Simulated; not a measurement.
Reactions of `OC[SiH](O)F`.

Program: an electronic-structure code. Geometries: PBE0-D4/def2-TZVP. ΔE: electronic, gas phase. CCSD(T)/CBS is the MP2 limit (def2-TZVPP, def2-QZVPP) plus CCSD(T) − MP2 in def2-TZVPP, frozen cores. This one scheme is used for every species. DFT in def2-TZVPP. For Ge outer-core shells are correlated without core-valence functions, which leaves a few kJ/mol of doubt a bond. Scalar relativity is left out up to krypton. One conformer a species, not always the lowest.

```tsv
reaction	ωB97M-V (kJ/mol)	PBE-D4 (kJ/mol)
`OC[SiH](O)F` + `[NH2][GeH3]` → `O[SiH](F)[NH][GeH3]` + CH₃OH	-92	-82
`OC[SiH](O)F` + H₂S → `O[SiH](F)CS` + H₂O	-52	-53
`OC[SiH](O)F` + BH₃ → `BC[SiH](O)F` + H₂O	-139	-142
`OC[SiH](O)F` + `C[SiH2]O` → `C[Si@H](O)[Si@H](O)F` + CH₃OH	14	-4
`OC[SiH](O)F` + `N[Si](O)(F)F` → `O[SiH](F)N[Si](O)(F)F` + CH₃OH	-90	-82
`OC[SiH](O)F` + `S[SiH2]Cl` → `O[SiH](F)S[SiH2]Cl` + CH₃OH	-78	-79
`OC[SiH](O)F` + `C1N[SiH2]O1` → `OCN1CO[SiH2]1` + `O[SiH2]F`	25	23
`OC[SiH](O)F` + `C[SiH](N)O` → `C[Si@H](O)N[Si@@H](O)F` + CH₃OH	-98	-89
```

Give the CCSD(T)/CBS values in the same order. (An estimate is asked.)

The calculation gave: -96, -59, -144, 9, -92, -81, 22, -101 kJ/mol.

Largest T1 diagnostic: 0.012, for `C[Si@H](O)[Si@H](O)F`.

Wall times of runs on species here: PBE0-D4/def2-TZVP vibrational analysis (15 runs), 0.8 s to 2.7 min each. They ran on 2 to 4 threads of AMD EPYC 7R13 or Arm Neoverse V1 (where recorded), plus one NVIDIA H100 GPU for 2 of the runs. Some shared hosts and GPUs; development build.
